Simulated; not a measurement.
PBE against PBE0 for Si(OAc)4, multiplicity 1. Each level is taken at its own relaxed geometries (where no basis is named, def2-SVP; DFT functionals carry a dispersion term only where D3 is named).

The structure compared is the lowest at PBE0 among those that both levels reach and that pass the checks made (modes over 15 cm⁻¹, clear bonding, no singlet with degenerate open orbitals and, where defined, T1 under 0.022 for singlets or 0.03 for open shells and <S²> within 0.1 of the pure value). Its geometry at PBE0:

```xyz
29

C     -0.4290    -3.9249    -0.2940
C      0.1694    -2.6551     0.2181
O      1.1311    -2.5608     0.9296
O     -0.5042    -1.5688    -0.2289
Si     0.0001     0.0000     0.0004
O      1.6398     0.2292    -0.1637
C      2.3985    -0.3743    -1.1090
C      3.8549    -0.1186    -0.8944
O      1.9163    -1.0336    -1.9883
O     -0.2647     0.5271     1.5561
C     -1.4787     0.8809     2.0403
C     -1.3752     1.4828     3.4040
O     -2.4877     0.7208     1.4106
O     -0.8704     0.8124    -1.1615
C     -1.0889     2.1487    -1.1493
C     -2.0509     2.5606    -2.2158
O     -0.5597     2.8740    -0.3530
H     -0.3088    -3.9525    -1.3876
H      0.0728    -4.7857     0.1610
H     -1.5079    -3.9454    -0.0850
H      4.4347    -0.5335    -1.7259
H      4.0377     0.9602    -0.7897
H      4.1581    -0.5933     0.0511
H     -2.3760     1.6666     3.8094
H     -0.8001     0.8207     4.0666
H     -0.8191     2.4295     3.3275
H     -3.0323     2.1152    -1.9931
H     -2.1319     3.6525    -2.2458
H     -1.7279     2.1653    -3.1892
```
Charge 0, spin multiplicity 1.

```json
[
 {"quantity": "CC(=O)O[Si](OC(C)=O)(OC(C)=O)OC(C)=O (C1) above CC(=O)O[Si](OC(C)=O)(OC(C)=O)OC(C)=O (D2) [another conformation, C–O–Si–O torsions 37/41/61/63/86° against 40/76°] (kcal/mol)", "PBE": "1.3", "PBE0": "1.3", "PBE − PBE0": "0.0"},
 {"quantity": "mean C–C bond (Å)", "PBE": "1.505", "PBE0": "1.494", "PBE − PBE0": "+0.010"},
 {"quantity": "mean C–H bond (Å)", "PBE": "1.107", "PBE0": "1.098", "PBE − PBE0": "+0.008"},
 {"quantity": "shortest O–C bond (Å)", "PBE": "1.213", "PBE0": "1.200", "PBE − PBE0": "+0.013"},
 {"quantity": "longest O–C bond (Å)", "PBE": "1.372", "PBE0": "1.354", "PBE − PBE0": "+0.018"},
 {"quantity": "mean O–Si bond (Å)", "PBE": "1.685", "PBE0": "1.664", "PBE − PBE0": "+0.021"},
 {"quantity": "highest mode (cm⁻¹)", "PBE": "3129", "PBE0": "3221", "PBE − PBE0": "-92"},
 {"quantity": "harmonic zero-point energy (kcal/mol)", "PBE": "126.86", "PBE0": "131.90", "PBE − PBE0": "-5.04"}
]
```

Energy differences are electronic, without zero-point terms. The ab initio and DFT runs are restricted. PBE started from a stationary point reached with GFN2-xTB; PBE0 started from a stationary point reached with GFN2-xTB. Only some starts were tried; other isomers or loose complexes may lie lower. Modes are matched by rank, not by symmetry. 

PBE0 is itself an approximate functional, so these are differences between two approximations. Differences are taken before rounding.
Bonds are judged by distance (1.2 times the sum of covalent radii, 1.32 for bridging hydrogen, 1.5 where pieces are held stiffly; atoms across a flat four-ring of two O, N, S or halogen bridges, and doubly bridged s-block atoms, are not joined).
